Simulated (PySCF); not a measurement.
## Removal energies of Rn from EOM-IP-GCCSD

Reference: closed-shell Rn, [Rn]; one electron is removed. Calculated with PySCF 2.14, two-component X2C-1e with screened spin-orbit coupling, x2c-TZVPPall-2c with one added diffuse shell each of s, p, d, f type (12s12p10d4f, 126 functions); frozen [Kr] 4d10 4f14; the 26 highest virtual spinors dropped; of the others 110 kept and the rest restored at second order. No Breit or QED terms. Binding energies in eV.

| level | Koopmans | second order | EOM-CCSD |
| --- | --- | --- | --- |
| 6p1/2 | 14.673 | 14.095 | 14.273 |
| 6p3/2 | 10.452 | 10.460 | 10.525 |

For comparison, the ionisation energy of Rn is 10.748 eV (measured; NIST Atomic Spectra Database, ionization energies).

Only part of the computed levels is shown.

Cost: the PySCF run behind this lasted 43 s of wall time on 4 threads of Arm Neoverse V2. The host was shared, so the time is rough. Work shared with other runs, such as the integrals, isn't counted.
